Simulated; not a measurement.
Results of a calculation; reference values are marked as such.
The uranium ion U82+, configuration [Ne] (the NIST ground configuration). Level of theory: non-relativistic Kohn-Sham, LB94 model potential, spin-polarised, spherical densities, point nucleus; relativity is left out, which matters for an element this heavy (a radial shooting solver on a logarithmic mesh with Libxc functionals).

Unscreened Slater integrals over Kohn-Sham orbitals (cm^-1). They are taken over the spin-up orbitals. Empty in this configuration: 3s.

| integral | value |
|---|---|
| F0(2p,2p) | 3497000 |
| F2(2p,2p) | 1682600 |
| F0(2p,2s) | 3141100 |
| G1(2p,2s) | 1732800 |
| F0(2p,1s) | 4702700 |
| G1(2p,1s) | 940320 |
| F0(2p,3s) | 1652000 |
| G1(2p,3s) | 178480 |
| F0(2s,2s) | 2923800 |
| F0(2s,1s) | 4084400 |
| G0(2s,1s) | 412230 |
| F0(2s,3s) | 1605100 |
| G0(2s,3s) | 140910 |
| F0(1s,1s) | 1.2543e+07 |
| F0(1s,3s) | 1891700 |
| G0(1s,3s) | 104620 |
| F0(3s,3s) | 1263400 |

Run time: the run behind this needed 0.07 s of wall time on one thread (processor not recorded).
